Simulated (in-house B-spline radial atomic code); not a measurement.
# Ionising Pa¹⁷⁺ with different functionals

Computed with an all-electron radial atomic-structure program (B-spline basis): scalar-relativistic (spin-free X2C) Hamiltonian, Fermi nucleus of rms radius 5.69952 fm, spin-polarised at highest spin, spherical fractional occupations for the functionals. The ionisation energy is the difference of two self-consistent energies, [Xe] 4f14 5d6 → [Xe] 4f14 5d5, without Breit or QED terms; ε is the level of the shell that loses the electron (its least bound occupied spin orbital). There is no spin-orbit coupling in this Hamiltonian.

Hybrids are left out here: with spherical fractional occupations of an open shell their exact exchange keeps a self-interaction that integer-occupation calculations don't have.

```json
{"method": "RPBE", "rung": "GGA", "ΔSCF (eV)": "?", "-ε(5d) (eV)": "?"}
{"method": "PBE", "rung": "GGA", "ΔSCF (eV)": "397.16", "-ε(5d) (eV)": "384.19"}
{"method": "OLYP", "rung": "GGA", "ΔSCF (eV)": "397.93", "-ε(5d) (eV)": "385.00"}
{"method": "AM05", "rung": "GGA", "ΔSCF (eV)": "?", "-ε(5d) (eV)": "?"}
{"method": "SCAN", "rung": "meta-GGA", "ΔSCF (eV)": "396.53", "-ε(5d) (eV)": "383.87"}
```

Q: What does AM05 give?

A: ΔSCF 397.44 eV, and -ε(5d) = 384.46 eV.

Q: What does RPBE give?

A: ΔSCF 397.04 eV, and -ε(5d) = 384.10 eV.

Q: How do they compare with the NIST value?

A: NIST lists 395 eV ± 3 (tabulated theory, ground level to ground level). Errors run from +1.53 to +2.93 eV; all lie within about twice that uncertainty, so the table can't rank the methods.

Cost: 5 timed runs behind this needed 0.26 to 0.42 s of wall time each (median 0.27 s), on one thread (processor not recorded).
